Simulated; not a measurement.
Values are calculated unless marked as measured or tabulated.
Sr IV, 35 electrons, occupied as [Ar] 3d10 4s2 4p5 (the NIST ground configuration).

Code: a radial shooting solver on a logarithmic mesh with Libxc functionals. Model: Dirac Kohn-Sham, exchange-only PBE, spin-unpolarised, spherical densities, point nucleus; open shells are shared between the two j in proportion to 2j + 1.

Energy parts (hartree):
part                   energy
total             -3175.82109
kinetic            3273.16124
electron-nucleus  -7629.28591
Hartree            1282.75371
exchange           -102.45013

Orbitals (lengths in bohr, moments of r in powers of bohr; <r^-3> diverges for s and p1/2):
| orbital | occ. | eigenvalue (hartree) | <r> | <1/r> | <r^-3> |
|---|---|---|---|---|---|
| 1s1/2 | 2 | -586.5831 | 0.03916 | 39.00 | - |
| 2s1/2 | 2 | -80.33800 | 0.1722 | 8.780 | - |
| 2p1/2 | 2 | -73.21352 | 0.1475 | 8.752 | - |
| 2p3/2 | 4 | -70.69861 | 0.1516 | 8.412 | 1713 |
| 3s1/2 | 2 | -13.31227 | 0.4919 | 2.935 | - |
| 3p1/2 | 2 | -10.72552 | 0.4912 | 2.826 | - |
| 3p3/2 | 4 | -10.33963 | 0.5017 | 2.744 | 265.7 |
| 3d3/2 | 4 | -5.79885 | 0.4956 | 2.523 | 36.31 |
| 3d5/2 | 6 | -5.73143 | 0.4992 | 2.501 | 34.92 |
| 4s1/2 | 2 | -2.48839 | 1.327 | 1.017 | - |
| 4p1/2 | 1.66667 | -1.82932 | 1.480 | 0.9001 | - |
| 4p3/2 | 3.33333 | -1.78210 | 1.508 | 0.8799 | 32.67 |
| 4d3/2 | 0 | -0.87298 | 2.125 | 0.6114 | 2.374 |
| 4d5/2 | 0 | -0.86869 | 2.137 | 0.6079 | 2.287 |
| 5s1/2 | 0 | -0.79924 | 3.159 | 0.4137 | - |

The highest occupied level is 4p3/2 at -48.493 eV. For comparison, the ionisation energy in NIST's Atomic Spectra Database is 56.280 eV (semi-empirical). In exact Kohn-Sham theory the highest level is minus the ionisation energy, but local and semilocal functionals leave it too shallow, through self-interaction and a potential that decays too fast; potentials with the right tail come closer. Summed over all electrons, <r^2> = 22.38 bohr^2, which gives a Langevin (diamagnetic) susceptibility term of -17.7 x 10^-6 cm^3/mol.

Beside tabulated values, note that spin-unpolarised runs miss the spin-polarisation part of the exchange energy of open shells.

The run behind this took 0.12 s of wall time on one thread (processor not recorded).
